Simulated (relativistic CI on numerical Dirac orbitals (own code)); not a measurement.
Method of calculation: Dirac-Coulomb-Breit CI, orbitals from a KLI potential per configuration, model QED (radiative potential, 1s self-energy scaled to tabulated hydrogen-like ionisation energies), unscaled Slater integrals (own radial code, finite nucleus).

The strongest absorption lines from the ground level of an ion, among the configurations computed and to levels below about 23400 eV (vacuum wavelength in nm, gf): 0.05325 (0.037), 0.05366 (0.026), 0.05877 (0.086), 0.05978 (0.064), 0.07571 (0.29), 0.07988 (0.27), 0.39922 (0.34), 5.0001 (0.011).

Q: Which ion is it?
A. Lu LXIX
B. At LXXXIII
C. Pt LXXVI
D. At LXXXV

A: B. At LXXXIII has 3 electrons and the ground level 2s 2S_1/2; the strongest line goes to 2p 2P°_3/2. The pattern of lines fixes the number of electrons, and along that sequence the line energies rise steadily with the charge (about as its square where n changes within one kind of shell, about linearly where n is kept but much faster in heavy ions where fine structure, which grows about as Z⁴, sets the gap, and irregularly where shells cross), which fixes Z. Configurations outside the model, such as inner-shell arrays, can give stronger lines. At this charge energies of transitions that change n are usually good to better than 1 %, and those within a shell (Δn = 0) to a few per cent.

Run time: the run behind this took 0.72 s of wall time on one thread (processor not recorded).
